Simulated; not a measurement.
Gas-phase electronic energies from the program, PBE0-D4/def2-TZVP geometries. CCSD(T)/CBS is the MP2 limit (def2-TZVPP, def2-QZVPP) plus CCSD(T) − MP2 in def2-TZVPP, frozen cores. Functionals use def2-TZVPP. B3LYP here is the variant with VWN-RPA as its local correlation; programs differ in this. For Se outer-core shells are correlated without core-valence functions, which leaves a few kJ/mol of doubt a bond. Scalar relativity is left out up to krypton. Each species was taken in one conformer, which may not be the lowest.

Reaction (isomerisation): `NC[Se][SiH3]` → `C[SiH](N)[SeH]`

```tsv
level	ΔE (kJ/mol)
B3LYP-D4	-174.9
PBE0	-174.2
MP2/def2-QZVPP	-182.9
SCS-MP2/def2-QZVPP	-178.2
```

Q: What does CCSD(T)/CBS give? (An estimate is asked.)

A: the program gave: -179.7 kJ/mol. The listed levels differ from it by 4.8, 5.5, -3.2, 1.5 kJ/mol.

Largest T1 diagnostic among the species: 0.010.

From PBE to PBE0 (25 % exact exchange), in def2-TZVPP and without D4, ΔE moves by −6.7 kJ/mol. In def2-TZVPP, CCSD(T) changes the Hartree–Fock value by +8.9 kJ/mol (the triples alone add +2.8 kJ/mol) and MP2 changes it by +3.8 kJ/mol.

CCSD(T)/CBS has its own doubt, a few kJ/mol and more with outer-core shells, so smaller differences from it don't rank the levels.

Wall-clock times of runs on species here (11 atoms): PBE0-D4/def2-TZVPP single point (2 runs), 3.1 to 3.6 s each; MP2/def2-QZVPP single point (2 runs), 23 to 27 s each; PBE0-D4/def2-TZVP relaxation (2 runs), 32 to 35 s each; CCSD(T)/def2-TZVPP single point (2 runs), 2.7 to 3.2 min each. They ran on 4 threads of Arm Neoverse V2. The hosts were shared with other jobs. The program was a development build.
